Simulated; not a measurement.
Reactions of ClFH2NSTa, SMILES `[NH2][Ta]([F])(=[S])[Cl]`.

Calculated with an electronic-structure code (gas phase, PBE0-D4/def2-TZVP geometries, no zero-point term in ΔE). CCSD(T)/CBS is the MP2 limit (def2-TZVPP, def2-QZVPP) plus CCSD(T) − MP2 in def2-TZVPP, frozen cores. This one scheme is used for every species. Functionals use def2-TZVPP. Elements past krypton have def2 core potentials. For Ta outer-core shells are correlated without core-valence functions, which leaves a few kJ/mol of doubt a bond. Scalar relativity is left out up to krypton. One conformer a species, not always the lowest.

```
                                                                                             reaction  CCSD(T)/CBS(def2) (kJ/mol)
`[NH2][Ta]([F])(=[S])[Cl]` + `[Cl][Al]1[CH2][O]1` → `[NH2][Ta](=[S])([Cl])[Cl]` + `[F][Al]1[CH2][O]1`                         -14
                                `[NH2][Ta]([F])(=[S])[Cl]` + NH₃ → `[NH2][Ta]([NH2])(=[S])[Cl]` + H–F                          70
                                 `[NH2][Ta]([F])(=[S])[Cl]` + H₂O → `[NH2][Ta]([OH])(=[S])[Cl]` + H–F                          25
                                 `[NH2][Ta]([F])(=[S])[Cl]` + NH₃ → `[NH2][Ta]([NH2])([F])=[S]` + HCl                           ?
                                 `[NH2][Ta]([F])(=[S])[Cl]` + HCl → `[NH2][Ta](=[S])([Cl])[Cl]` + H–F                          -1
           `[NH2][Ta]([F])(=[S])[Cl]` + `C[SiH2]C(O)F` → `[NH2][Ta]([OH])(=[S])[Cl]` + `C[SiH2]C(F)F`                          35
                        `[NH2][Ta]([F])(=[S])[Cl]` + `CC(C)C` → `[CH3][Ta]([F])(=[S])[Cl]` + `CC(C)N`                           ?
                                  `[NH2][Ta]([F])(=[S])[Cl]` + CH₄ → `[CH3][Ta]([F])(=[S])[Cl]` + NH₃                         112
        `[NH2][Ta]([F])(=[S])[Cl]` + `N[CH2][Zn][F]` → `[NH2][Ta]([NH2])(=[S])[Cl]` + `F[CH2][Zn][F]`                           ?
                                `[NH2][Ta]([F])(=[S])[Cl]` + CH₄ → `[CH3][Ta]([NH2])(=[S])[Cl]` + H–F                         174
```

(1) Fill in the missing values. (Best estimate.)

Largest T1 diagnostic: 0.020, for `[NH2][Ta]([NH2])([F])=[S]`.

## Answers

(1) The calculation gave: `[NH2][Ta]([F])(=[S])[Cl]` + NH₃ → `[NH2][Ta]([NH2])([F])=[S]` + HCl: +72.0 kJ/mol; `[NH2][Ta]([F])(=[S])[Cl]` + `CC(C)C` → `[CH3][Ta]([F])(=[S])[Cl]` + `CC(C)N`: +134.0 kJ/mol; `[NH2][Ta]([F])(=[S])[Cl]` + `N[CH2][Zn][F]` → `[NH2][Ta]([NH2])(=[S])[Cl]` + `F[CH2][Zn][F]`: +90.2 kJ/mol.

Wall-clock times of runs on species here (2 to 14 atoms): CCSD(T)/def2-QZVPP single point (5 runs), 0.75 to 10 s each on 2 threads; MP2/def2-QZVPP single point (13 runs), 4.9 to 25 s each on 2 to 4 threads, plus one NVIDIA H100 GPU for one of the runs; PBE0-D4/def2-TZVP relaxation (20 runs), 0.65 s to 1.9 min each on 2 to 4 threads, plus one NVIDIA H100 GPU for one of the runs; PBE0-D4/def2-TZVP vibrational analysis (17 runs), 0.8 s to 3.3 min each on 2 to 4 threads, plus one NVIDIA H100 GPU for one of the runs. They ran on various AMD EPYC, Arm Neoverse and Intel Xeon processors (where recorded). Some hosts and some GPUs were shared with other jobs. The program was a development build.
